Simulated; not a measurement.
CH$_{5}$ClOSi (`C[SiH](O)Cl`). Total charge 0; spin multiplicity 1.

```xyz
9

C    -0.426   -0.396   -1.037
Si    0.194    0.573    0.415
O     1.380   -0.191    1.244
Cl   -1.416    0.925    1.660
H    -1.191    0.169   -1.574
H     0.395   -0.610   -1.726
H    -0.867   -1.343   -0.718
H     0.763    1.881    0.033
H     1.167   -1.006    1.701
```

(1) What are the harmonic wavenumbers in cm⁻¹ at PBE0-D4/def2-TZVP (finite differences of forces, unscaled)? (An estimate is asked.)

(2) Is this a minimum?

(3) Give the ideal-gas thermochemistry at 298.15 K and 1 bar (rigid rotor, harmonic oscillator; point group C1, symmetry number 1).

(4) And at 400, 500, 600, 800 and 1000 K?

Results:

(1) Computed: 160, 170, 200, 279, 286, 516, 672, 732, 743, 814, 877, 896, 945, 1280, 1442, 1445, 2268, 3050, 3138, 3141, 3923.

(2) Yes, all 21 modes are real.

(3) Zero-point energy 161.4 kJ/mol; H(298) − E = 180.4 kJ/mol; entropy 327.5 J/(mol·K), of which translation 165.9, rotation 110.1, vibration 51.5; G(298) − E = 82.8 kJ/mol.

(4) 
| T (K) | H − E (kJ/mol) | S (J/mol/K) | G − E (kJ/mol) |
| --- | --- | --- | --- |
| 400 | 191.1 | 358.3 | 47.8 |
| 500 | 203.1 | 385.1 | 10.6 |
| 600 | 216.3 | 409.0 | -29.1 |
| 800 | 245.2 | 450.5 | -115.2 |
| 1000 | 276.7 | 485.7 | -208.9 |

Wall-clock times of runs on this molecule (9 atoms): PBE0-D4/def2-TZVP relaxation, 41 s; PBE0-D4/def2-TZVP vibrational analysis, 2.5 min. They ran on 2 threads (processor not recorded). The program was a development build.
